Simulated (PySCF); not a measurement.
Cards and structures have been mixed up. Pair them.

Structures:
1. `[SiH3][Si@]1([SiH2]CS1)[SiH2]O`
2. `[H]/N=[CH]\[GaH2-][n+]1ccccc1`
3. `CCCB(Cl)Cl`
4. `CC#N->B(C)(C)C`

Card P (geometry GFN2-xTB):
- Rotational constants A, B, C: 1.170, 0.732, 0.631 GHz
- Static isotropic polarisability (CAM-B3LYP/def2-SVPD): 149.9 au
- Lowest singlet excitation (TDDFT CAM-B3LYP/def2-SVPD): 4.42 eV (281 nm, f = 0.000)
- Isotropic shieldings of nuclei other than C and H, by class (GIAO PBE0/pcSseg-1): 334 (1 O), 369 (1 Si), 370 (1 Si), 387 (1 Si), 453 (1 Si), 682 (1 S) ppm
- Strongest line among the 8 lowest singlet transitions (TDDFT CAM-B3LYP/def2-SVPD): S8 at 6.16 eV (201 nm, f = 0.074)
- Lowest triplet excitation (Tamm–Dancoff) (TDA CAM-B3LYP/def2-SVPD): 4.12 eV
- Dipole moment (CAM-B3LYP/def2-SVPD): 2.19 D

Card Q (geometry PBE0-D3(BJ)/def2-SVP):
- Rotational constants A, B, C: 2.808, 1.277, 0.935 GHz
- Static isotropic polarisability (wB97X-D/def2-SVPD): 77.8 au
- Core binding energies (ΔSCF SCAN, pcX-2 on the ionised atom, pcseg-1 elsewhere, spin-free X2C, 2p3/2 from a spin–orbit splitting computed afterwards within the 2p shell): B1s 198.2, Cl2p3/2 206.4 (×2), C1s 290.6, C1s 290.8, C1s 291.0, Cl1s 2829.0 (×2) eV
- HOMO energy (wB97X-D/def2-SVPD): -10.74 eV
- 13C chemical shifts (computed TMS as zero) by class (GIAO B3LYP/pcSseg-1): 35.8 (1 C), 24.0 (1 C), 20.6 (1 C) ppm

Card R (geometry PBE0-D3(BJ)/def2-SVP):
* Rotational constants A, B, C: 2.356, 0.657, 0.610 GHz
* Static isotropic polarisability (B3LYP/def2-SVPD): 117.7 au
* HOMO energy (B3LYP/def2-SVPD): -5.70 eV
* 13C chemical shifts (computed TMS as zero) by class (GIAO PBE0/pcSseg-1): 213.3 (1 C), 154.9 (2 C), 145.2 (1 C), 130.5 (2 C) ppm
* Dipole moment (B3LYP/def2-SVPD): 7.62 D
* Lowest singlet excitation (TDDFT B3LYP/def2-SVPD): 2.74 eV (453 nm, f = 0.033)

Card S (geometry PBE0-D3(BJ)/def2-SVP):
- Rotational constants A, B, C: 3.830, 1.340, 1.339 GHz
- Static isotropic polarisability (wB97X-D/def2-SVPD): 89.4 au
- Lowest singlet excitation (TDDFT wB97X-D/def2-SVPD): 5.95 eV (208 nm, f = 0.000)
- Isotropic shieldings of nuclei other than C and H, by class (GIAO KT2/pcSseg-1): 116 (1 B), 24 (1 N) ppm
- Lowest triplet excitation (Tamm–Dancoff) (TDA wB97X-D/def2-SVPD): 5.51 eV
- Dipole moment (wB97X-D/def2-SVPD): 7.37 D

Each SMILES stands for a single optimised conformer of the isolated species, non-relativistic unless stated. Electronic properties by PySCF. NMR classes are plain means over equivalent atoms (diastereotopic ones count apart unless rotation or inversion swaps them), as if these changed places fast.

**Question.** Which card belongs to which structure?

**Answer.** P = 1, Q = 3, R = 2, S = 4. What ties each card to its structure:
- 1 (card P), CH10OSSi4, monoisotopic mass 182.0 u, 7 heavy atoms: an asymmetric top with C = 0.631 GHz; polarisability 149.9 au for 96 electrons; dipole 2.19 D.
- 2 (card R), C6H9GaN2, monoisotopic mass 178.0 u, 9 heavy atoms: 6 C in 4 classes; the least shielded carbon (213.3 ppm) is a C=N carbon; an asymmetric top with C = 0.610 GHz, the lowest such constant on the cards; polarisability 117.7 au for 90 electrons; dipole 7.62 D. NMR values of atoms bound to Ga lack the spin–orbit term that these neighbours bring.
- 3 (card Q), C3H7BCl2, monoisotopic mass 124.0 u, 6 heavy atoms: 3 C in 3 classes; core lines of B, C and Cl; the least shielded carbon (35.8 ppm) is a carbon bonded to B, C and 2 H; an asymmetric top with C = 0.935 GHz; polarisability 77.8 au for 64 electrons.
- 4 (card S), C5H12BN, monoisotopic mass 97.1 u, 7 heavy atoms: a nearly prolate symmetric top with C = 1.339 GHz, the highest such constant on the cards; polarisability 89.4 au for 54 electrons; dipole 7.37 D.

Time and hardware: 12 timed runs behind this (inputs of 13 to 19 atoms) took 13 s to 7.5 min of wall time each (median 50 s), on one thread of various Arm Neoverse processors. Of these: B3LYP/pcSseg-1 NMR shielding (13 atoms), 13 s; KT2/pcSseg-1 NMR shielding (19 atoms), 32 s; TDDFT wB97X-D/def2-SVPD (2 runs, 13 to 19 atoms), 37 to 55 s each; PBE0-D3(BJ)/def2-SVP geometry optimisation (3 runs, 13 to 19 atoms), 42 s to 5.9 min each; TDDFT CAM-B3LYP/def2-SVPD (17 atoms), 1.7 min; TDDFT B3LYP/def2-SVPD (18 atoms), 7.5 min. Each time covers all that its run computed. The hosts were shared with other jobs.
